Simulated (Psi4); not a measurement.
Internal rotation in SMILES c1cccc(c1-c1ccco1)OC. Scanned: dihedral C1–O2–C3–C4; all other coordinates were relaxed at GFN2-xTB. Points at φ and −φ are mirror images.

Geometry of the scan point at -120° (Å):
```
23

C     -2.2348    -1.9168    -0.7373
O     -0.9652    -1.3830    -0.4186
C     -0.9649    -0.1688     0.2335
C     -0.3210     0.8853    -0.4034
C     -0.2706     2.1417     0.1705
C     -0.8790     2.3615     1.3952
C     -1.4822     1.3123     2.0578
C     -1.5115     0.0272     1.5124
C     -2.0385    -1.0600     2.3219
C     -1.7314    -2.3977     2.3577
C     -2.4827    -2.9502     3.4186
C     -3.1886    -1.9175     3.9546
O     -2.9244    -0.7730     3.3067
H     -2.0490    -2.9087    -1.1455
H     -2.8869    -1.9975     0.1349
H     -2.7298    -1.3001    -1.4965
H      0.1254     0.6978    -1.3681
H      0.2310     2.9482    -0.3429
H     -0.8657     3.3443     1.8418
H     -1.9245     1.4658     3.0306
H     -1.0429    -2.9090     1.7170
H     -2.4925    -3.9725     3.7369
H     -3.8879    -1.8704     4.7658
```

Level of theory: PBE-D3(BJ)/def2-SVP // GFN2-xTB run with Psi4.

Scanned values (°): -150, -120, -90, -60, -30, 0, 30, 60, 90, 120, 150, 180.

Question: Describe the profile: where are the wells and the tops?

Answer: Lower than their neighbours: 0° (0.0 kJ/mol). Higher than their neighbours: 180° (39.2 kJ/mol). The whole profile spans 39.2 kJ/mol.
